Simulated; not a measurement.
Basis-set extrapolation for C$_{3}$H$_{7}$NSi (`NC#CC[SiH3]`) (PBE0-D4/def2-TZVP geometry, frozen core). Multiplicity 1, RHF reference.

```tsv
	def2-TZVPP	def2-QZVPP
HF	-461.069865	-461.086504
MP2 correlation	-0.810494	-0.865068
CCSD(T) correlation	-0.890127	not run
```

Energies in hartree. Use E(X) = E(∞) + A·exp(−7.88·√X) for Hartree–Fock and E(X) = E(∞) + B·X^(−2.97) for correlation, with X = 3 and 4, and add CCSD(T) minus MP2 of the smaller set to the MP2 limit.

Task: What is the CCSD(T) energy at the basis-set limit?

Result: HF limit: -461.086504 + (-0.016639) × 0.13774 = -461.08880. MP2 limit: -0.865068 + (-0.054574) × 0.74074 = -0.90549. Higher-order term: -0.890127 − (-0.810494) = -0.07963. Total: -462.07392 hartree, 299.1 kJ/mol below CCSD(T)/def2-TZVPP.

Wall-clock times of runs on this molecule (12 atoms): PBE0-D4/def2-TZVPP single point, 2.5 s; PBE0-D4/def2-TZVP vibrational analysis, 2.2 min. They ran on 4 threads of AMD EPYC 7B13. The hosts were shared, so the times are rough. The program was a development build.
